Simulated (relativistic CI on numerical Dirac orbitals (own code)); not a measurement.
Level scheme of Rg³⁴⁺

These numbers are calculated, not measured: Dirac-Coulomb-Breit CI, KLI orbitals optimised for each configuration, model QED (radiative potential, 1s self-energy scaled to tabulated hydrogen-like ionisation energies up to Z = 110 and extrapolated), unscaled Slater integrals (own radial code, finite nucleus).

Configurations in the expansion (outside the closed core [Kr] 4d10 4f14): 5s²5p⁶5d⁹, 5s²5p⁶5d⁸5f, 5s²5p⁵5d¹⁰, 5s²5p⁶5d⁸6s, 5s²5p⁶5d⁸5g, 5s²5p⁵5d⁹5f, 5s5p⁶5d¹⁰, 5s²5p⁶5d⁷5f6s, 5s²5p⁶5d⁸6p, 5s²5p⁵5d⁹5g, 5s5p⁶5d⁹5f, 5s²5p⁶5d⁷6s6p, 5s²5p⁶5d⁸6d, 5s²5p⁵5d⁹6s, 5s²5p⁶5d⁷6s², 5s²5p⁶5d⁶5f6s², 5s²5p⁶5d⁶5g6s², 5s²5p⁵5d⁷5f6s². Double excitations out of closed p, d and f shells are left out; levels of such configurations are missing from the list, as are those of other unlisted configurations, and high levels can miss mixing partners.

The lowest level is 5s²5p⁶5d⁹ ²D5/2, with 100 % of that term; Hund's rules for 5s²5p⁶5d⁹ give ²D with J = 5/2, in agreement.

```csv
No.,Configuration,Term,J,E (eV),%,Next component (%),Landé g
1,5s²5p⁶5d⁹,²D,5/2,0.000,100,,1.197
2,5s²5p⁶5d⁹,²D,3/2,35.370,100,,0.795
3,5s²5p⁶5d⁸5f,⁴P°,3/2,194.159,26,26 5s²5p⁵5d¹⁰ ²P°,1.459
4,5s²5p⁶5d⁸5f,²F°,5/2,194.546,27,27 ⁴F°,1.143
5,5s²5p⁶5d⁸5f,⁴F°,7/2,196.047,43,16 ⁴D°,1.169
6,5s²5p⁶5d⁸5f,²I°,13/2,198.070,43,33 ⁴I°,1.071
7,5s²5p⁶5d⁸5f,⁴G°,9/2,198.665,35,20 ⁴F°,1.122
8,5s²5p⁶5d⁸5f,²F°,5/2,198.782,38,19 ⁴D°,1.110
9,5s²5p⁵5d¹⁰,²P°,3/2,199.682,45,18 5s²5p⁶5d⁸5f ²P°,1.271
10,5s²5p⁶5d⁸5f,⁴H°,11/2,199.809,39,26 ²H°,1.106
11,5s²5p⁶5d⁸5f,²G°,7/2,201.464,33,23 ⁴F°,1.089
12,5s²5p⁶5d⁸5f,²D°,3/2,201.856,50,21 ⁴D°,0.907
13,5s²5p⁶5d⁸5f,²H°,9/2,203.463,37,23 ²G°,1.031
14,5s²5p⁶5d⁸5f,²P°,1/2,204.091,47,47 ⁴D°,0.436
15,5s²5p⁶5d⁸5f,⁴I°,15/2,204.874,83,16 ²K°,1.175
16,5s²5p⁶5d⁸5f,²P°,1/2,205.528,49,27 ²S°,1.275
17,5s²5p⁶5d⁸5f,²G°,9/2,205.765,54,29 ⁴F°,1.148
18,5s²5p⁶5d⁸5f,⁴H°,13/2,206.643,69,28 ²I°,1.177
19,5s²5p⁶5d⁸5f,²F°,7/2,208.417,48,22 ²G°,1.129
20,5s²5p⁶5d⁸5f,²H°,11/2,208.859,47,44 ⁴G°,1.154
21,5s²5p⁶5d⁸5f,²F°,5/2,209.040,47,20 ⁴G°,0.949
22,5s²5p⁶5d⁸5f,²G°,9/2,211.873,45,36 ⁴F°,1.152
23,5s²5p⁶5d⁸5f,⁴G°,11/2,213.674,50,41 ²H°,1.162
24,5s²5p⁶5d⁸5f,²D°,5/2,214.207,43,29 ²F°,1.069
25,5s²5p⁶5d⁸5f,²P°,3/2,215.129,41,29 ²D°,1.177
26,5s²5p⁶5d⁸5f,²D°,3/2,216.583,27,26 ⁴S°,1.331
27,5s²5p⁶5d⁸5f,⁴G°,7/2,218.816,28,23 ⁴F°,1.083
28,5s²5p⁶5d⁸5f,²F°,5/2,219.269,25,23 ⁴F°,1.125
29,5s²5p⁶5d⁸5f,²F°,7/2,219.380,43,26 ⁴D°,1.146
30,5s²5p⁶5d⁸5f,⁴F°,3/2,228.189,77,14 ²D°,0.533
31,5s²5p⁶5d⁸5f,⁴D°,1/2,230.427,45,30 ⁴P°,1.191
32,5s²5p⁶5d⁸5f,⁴F°,5/2,230.853,37,31 ⁴G°,0.879
33,5s²5p⁶5d⁸5f,⁴I°,11/2,232.248,62,24 ²I°,0.971
34,5s²5p⁶5d⁸5f,⁴D°,3/2,232.425,36,30 ²P°,1.064
35,5s²5p⁶5d⁸5f,⁴H°,9/2,232.682,47,32 ²G°,1.010
36,5s²5p⁶5d⁸5f,⁴H°,7/2,233.134,34,25 ⁴G°,0.916
37,5s²5p⁶5d⁸5f,²K°,13/2,234.359,78,12 ²I°,0.964
38,5s²5p⁶5d⁸6s,⁴F,9/2,234.368,85,15 ²G,1.298
39,5s²5p⁶5d⁸5f,²G°,9/2,235.472,33,23 ²H°,0.996
40,5s²5p⁶5d⁸5f,²D°,5/2,235.874,38,26 ⁴F°,1.058
41,5s²5p⁶5d⁸5f,⁴D°,1/2,236.638,59,24 ⁴P°,0.794
42,5s²5p⁶5d⁸6s,²F,7/2,236.743,59,25 ⁴F,1.121
43,5s²5p⁶5d⁸5f,²F°,7/2,237.331,47,25 ²G°,1.079
44,5s²5p⁶5d⁸6s,²D,5/2,237.776,47,45 ⁴P,1.357
45,5s²5p⁶5d⁸6s,²D,3/2,238.955,50,32 ²P,1.007
```

Energies count from the lowest computed level; ° marks odd parity.

The mean weight of the leading LS term, summed over parents, in these 45 levels is 49 %, and that of the leading jj configuration (from the same eigenvectors) 91 %, so jj coupling describes them better and the LS labels are nominal.

At this charge energies of transitions that change n are usually good to better than 1 %, and those within a shell (Δn = 0) to a few per cent.

LS names give the leading component of a level, which can be under half, so a name can repeat, a term be missing and a line seem to break the LS rules.

Run time: the calculation behind this took 4.6 s of wall time on one thread of Arm Neoverse N1. The host was shared with other jobs.
